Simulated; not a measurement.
Geometry (Å), basis def2-TZVP:
```xyz
2

K     -1.08085    -0.73980    -0.90176
I      1.09666     0.73975     0.92670
```

Output of a run of the program:

```
WARN dft: RAYON_NUM_THREADS=1 ignored (pool sized by the plan → 1); use --threads N
Functional definition: B3LYP
integrals: 0.03 GiB planned
835 factors; integrals over basis functions are off by at most 2.4e-4 eV
mean field: 0.45 GiB planned
mean field evaluation 1: about -24427.3551 eV, gradient 4.9e0 eV
mean field evaluation 2: about -24427.4491 eV, gradient 3.5e0 eV
mean field evaluation 4: about -24427.4858 eV, gradient 1.2e-1 eV
mean field evaluation 8: about -24427.4873 eV, gradient 2.6e-3 eV
mean field evaluation 16: about -24427.4873 eV, gradient 2.6e-5 eV
mean field evaluation 32: about -24427.4134 eV, gradient 2.3e-1 eV
mean field -24427.48725749 eV, -897.6935991673 hartree, gradient 7.7e-6 eV, S^2 2.002301; 2 other end points of the search recorded, 0 dependent functions left out
the calculation of the forces begins
reference -24427.48744613 eV, -897.6936060995 hartree; 23, 21 occupied and 60, 62 virtual orbitals, 835 factors
relax step   1: F+E_penalty+E_count = -24427.55720466 eV  Δ(F+E_penalty+E_count) = +0.000e0 eV  max|allowed force component| = 5.451e-1 eV/Å  Δτ_max = 0.0000 Å  (77 SCF iters, accepted)
these checks for a lower state are left out or cut short: starts, cluster_reference, orbital_swaps, neighbouring_geometries, increment
integrals: 0.03 GiB planned
835 factors; integrals over basis functions are off by at most 2.6e-4 eV
mean field: 0.45 GiB planned
mean field -24427.56691647 eV, -897.6965265809 hartree, gradient 3.5e-6 eV, S^2 2.002311; 0 other end points of the search recorded, 0 dependent functions left out
the calculation of the forces begins
reference -24427.56710668 eV, -897.6965335709 hartree; 23, 21 occupied and 60, 62 virtual orbitals, 835 factors
relax step   2: F+E_penalty+E_count = -24427.63603136 eV  Δ(F+E_penalty+E_count) = -7.883e-2 eV  max|allowed force component| = 3.776e-1 eV/Å  Δτ_max = 0.0587 Å  (47 SCF iters, accepted)
these checks for a lower state are left out or cut short: starts, cluster_reference, orbital_swaps, neighbouring_geometries, increment
integrals: 0.03 GiB planned
835 factors; integrals over basis functions are off by at most 3.0e-4 eV
mean field: 0.44 GiB planned
mean field -24427.67705867 eV, -897.7005742319 hartree, gradient 5.3e-6 eV, S^2 2.002330; 0 other end points of the search recorded, 0 dependent functions left out
the calculation of the forces begins
reference -24427.67725278 eV, -897.7005813655 hartree; 23, 21 occupied and 60, 62 virtual orbitals, 835 factors
relax step   3: F+E_penalty+E_count = -24427.74447583 eV  Δ(F+E_penalty+E_count) = -1.084e-1 eV  max|allowed force component| = 1.548e-1 eV/Å  Δτ_max = 0.1489 Å  (44 SCF iters, accepted)
these checks for a lower state are left out or cut short: starts, cluster_reference, orbital_swaps, neighbouring_geometries, increment
integrals: 0.03 GiB planned
835 factors; integrals over basis functions are off by at most 2.4e-4 eV
mean field: 0.44 GiB planned
mean field evaluation 64: about -24427.7314 eV, gradient 1.6e-5 eV
mean field -24427.73140327 eV, -897.7025713590 hartree, gradient 3.7e-6 eV, S^2 2.002345; 0 other end points of the search recorded, 0 dependent functions left out
the calculation of the forces begins
reference -24427.73160330 eV, -897.7025787101 hartree; 23, 21 occupied and 60, 62 virtual orbitals, 835 factors
relax step   4: F+E_penalty+E_count = -24427.81725502 eV  Δ(F+E_penalty+E_count) = -7.278e-2 eV  max|allowed force component| = 1.338e-1 eV/Å  Δτ_max = 0.2000 Å  (55 SCF iters, accepted)
these checks for a lower state are left out or cut short: starts, cluster_reference, orbital_swaps, neighbouring_geometries, increment
integrals: 0.03 GiB planned
835 factors; integrals over basis functions are off by at most 1.9e-4 eV
mean field: 0.44 GiB planned
mean field -24427.74956175 eV, -897.7032386711 hartree, gradient 2.9e-6 eV, S^2 2.002357; 0 other end points of the search recorded, 0 dependent functions left out
the calculation of the forces begins
reference -24427.74976664 eV, -897.7032462007 hartree; 23, 21 occupied and 60, 62 virtual orbitals, 835 factors
relax step   5: F+E_penalty+E_count = -24427.86193735 eV  Δ(F+E_penalty+E_count) = -4.468e-2 eV  max|allowed force component| = 1.537e-3 eV/Å  Δτ_max = 0.1950 Å  (56 SCF iters, accepted)
these checks for a lower state are left out or cut short: starts, cluster_reference, orbital_swaps, neighbouring_geometries, increment
integrals: 0.03 GiB planned
835 factors; integrals over basis functions are off by at most 1.9e-4 eV
mean field: 0.44 GiB planned
mean field -24427.74968433 eV, -897.7032431758 hartree, gradient 6.6e-6 eV, S^2 2.002357; 0 other end points of the search recorded, 0 dependent functions left out
the calculation of the forces begins
reference -24427.74988927 eV, -897.7032507071 hartree; 23, 21 occupied and 60, 62 virtual orbitals, 835 factors
relax step   6: F+E_penalty+E_count = -24427.86194361 eV  Δ(F+E_penalty+E_count) = -6.257e-6 eV  max|allowed force component| = 3.441e-4 eV/Å  Δτ_max = 0.0023 Å  (44 SCF iters, accepted)
integrals: 0.03 GiB planned
835 factors; integrals over basis functions are off by at most 1.9e-4 eV
mean field: 0.44 GiB planned
mean field evaluation 96: about -24427.7496 eV, gradient 1.4e-1 eV
mean field evaluation 128: about -24427.6815 eV, gradient 5.7e-1 eV
mean field -24427.74968433 eV, -897.7032431758 hartree, gradient 6.6e-6 eV, S^2 2.002357; 7 other end points of the search recorded, 0 dependent functions left out
the calculation of the forces begins
reference -24427.74988927 eV, -897.7032507071 hartree; 23, 21 occupied and 60, 62 virtual orbitals, 835 factors
Total energy: -24427.86214855 eV, -897.7073761594 hartree
Atom 0 at    -1.491757    -1.018994    -1.246796 Å, force    -0.000344    -0.000234    -0.000289 eV/Å
Atom 1 at     1.507567     1.018946     1.271737 Å, force     0.000344     0.000234     0.000289 eV/Å
Dipole moment:     0.149442     0.101541     0.125487 e Å
```

Problem. Write an input that produces this run.

Solution. The 23 and 21 occupied orbitals and S^2 near 2 show a triplet. This is an excited state of KI, whose ground state is the closed-shell ionic singlet, so the long relaxed distance and small dipole are not those of ordinary KI. The input is not unique; one that fits is 
Input:
```yaml
crystal:
  periodic: [false, false, false]
  atoms:
    - {symbol: K, position_ang: [-1.08085343, -0.73979890, -0.90176011]}
    - {symbol: I, position_ang: [1.09666285, 0.73975093, 0.92670114]}
basis:
  gaussian:
    orbitals: def2-TZVP
hamiltonian:
  xc: b3lyp
  dispersion: d3bj
magnetization: {spin_polarized: true, initial_magnetization: 2}
relax: {f_tol: 0.002, max_steps: 150}
```
